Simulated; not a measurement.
Task: Species: Sg III. Configuration: [Rn] 5f13 6d3 7s2 (not the ground configuration). Method: scalar-relativistic Kohn-Sham, r2SCAN, spin-polarised, spherical densities, finite nucleus; open shells are filled with parallel spins first (spin-orbit coupling, left out, can overturn this in heavy ions); meta-GGA in the generalised Kohn-Sham scheme; Fermi nuclear charge, rms radius 5.97 fm (estimated from 0.836 A^(1/3) + 0.57 fm); computed with a radial shooting solver on a logarithmic mesh with Libxc functionals. Some entries of the table are withheld. Estimate them.

orbital  occ.  eigenvalue (eV)  <r> (bohr)
1s down     1        -165898.1     0.01087
1s up       1        -165898.0     0.01087
2s up       1        -32948.80     0.04557
2s down     1        -32948.67     0.04557
2p up       3        -25684.26     0.04465
2p down     3        -25684.14     0.04465
3s up       1        -8725.527      0.1183
3s down     1        -8725.217      0.1183
3p up       3        -6764.737      0.1262
3p down     3        -6764.391      0.1262
3d up       5        -5426.790      0.1160
3d down     5        -5426.464      0.1160
4s up       1        -2437.198      0.2529
4s down     1        -2436.987      0.2529
4p up       3        -1799.550      0.2792
4p down     3        -1799.426      0.2792
4d up       5        -1287.287      0.2884
4d down     5        -1287.109      0.2884
4f up       7        -790.8038      0.2762
4f down     7        -790.4797      0.2762
5s up       1        -613.6038      0.5075
5s down     1        -612.6181      0.5073
5p up       3        -406.6065      0.5796
5p down     3        -405.4344      0.5795
5d up       5        -224.9107      0.6599
5d down     5        -223.6777      0.6598
6s up       1        -117.6348       1.075
6s down     1        -116.0649       1.069
6p up       3         -65.5091       1.342
6p down     3         -63.0802       1.329
5f up       7         -57.1810      0.8450
5f down     6         -55.7663      0.8411
7s up       1         -24.3071       2.530
6d up       3              (1)       1.926
7s down     1         -22.3870       2.643
6d down     0              (2)       1.969

Result: 
(1) 6d up eigenvalue (eV): -24.1572
(2) 6d down eigenvalue (eV): -21.3019

Timing: the calculation behind this needed 0.4 s on one thread (processor not recorded).
